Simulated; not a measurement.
Consider the hydrogenolysis of a C–N bond: `N/C=[CH]/[AlH][F]` + H₂ → `C=[CH][AlH][F]` + NH₃.

Program: an electronic-structure code. Geometries: PBE0-D4/def2-TZVP. ΔE: electronic, gas phase. CBS: MP2 limit from def2 TZ/QZ plus the TZ coupled-cluster correction, frozen cores. This one scheme is used for every species. Functionals use def2-TZVPP. HSE06 is defined as in plane-wave codes. Each species was taken in one conformer, which may not be the lowest.

`N/C=[CH]/[AlH][F]`:

Z-matrix (Å, degrees):
```
N
C 1 1.357
H 1 1.005 2 119.6
H 1 1.003 2 120.2 3 159.4
C 2 1.353 1 127.1 3 9.4
H 2 1.089 1 112.8 3 -172.3
Al 5 1.893 2 120.2 1 178.2
H 5 1.091 2 116.9 1 -1.7
F 7 1.661 5 116.5 2 0.3
H 7 1.580 5 127.3 2 -180.0
```

H₂:

```xyz
2

H    -0.280    0.125    0.213
H     0.280   -0.125   -0.213
```

`C=[CH][AlH][F]`:

Cartesian coordinates in Å:
```
C 0.402 1.285 -0.322
C 0.545 -0.036 -0.457
Al -0.650 -1.177 0.532
F -0.532 -2.819 0.410
H -0.361 1.718 0.323
H 1.031 2.006 -0.842
H 1.332 -0.391 -1.121
H -1.766 -0.586 1.478
```

NH₃:

Cartesian coordinates in Å:
```
N 0.127 -0.048 0.247
H 0.494 -0.642 -0.486
H -0.870 -0.219 0.297
H 0.249 0.910 -0.058
```

```tsv
level	ΔE (kcal/mol)
PBE-D4	-4.7
ωB97X-V	-8.1
r2SCAN	-5.4
HSE06	-7.1
```

Question: What does CCSD(T)/CBS give? (Estimate.)

Answer: Computed: -10.5 kcal/mol. The listed levels differ from it by 5.8, 2.4, 5.1, 3.4 kcal/mol.

Largest T1 diagnostic among the species: 0.013.

From BLYP to BHLYP (50 % exact exchange), in def2-TZVPP and without D4, ΔE moves by −2.2 kcal/mol. The D4 term adds +1.5 kcal/mol with B3LYP and +0.8 kcal/mol with PBE0; it sums over pairs of atoms, weighted by their polarisabilities, and B3LYP, whose exchange is more repulsive, gets the larger term. At CCSD(T), def2-SVP lies +2.8 kcal/mol from the extrapolated value and def2-TZVPP −0.2 kcal/mol.

B3LYP here is the variant with VWN-RPA as its local correlation; programs differ in this.

CCSD(T)/CBS has its own doubt, a few kJ/mol and more with outer-core shells, so smaller differences from it don't rank the levels.

Wall times of runs on species here (2 to 10 atoms): PBE0-D4/def2-TZVPP single point (4 runs), 0.05 to 2.3 s each; CCSD(T)/def2-SVP single point (4 runs), 0.1 to 3.4 s each; PBE-D4/def2-TZVPP single point (4 runs), 0.1 to 2.1 s each; PBE0-D4/def2-TZVP relaxation (4 runs), 0.15 to 30 s each; CCSD(T)/def2-TZVPP single point (4 runs), 0.1 s to 1.7 min each; PBE0-D4/def2-TZVP vibrational analysis (4 runs), 0.15 s to 1.8 min each. They ran on 2 to 4 threads of AMD EPYC 7R13 or Arm Neoverse V2 (where recorded). Some hosts were shared, and the program was a development build.
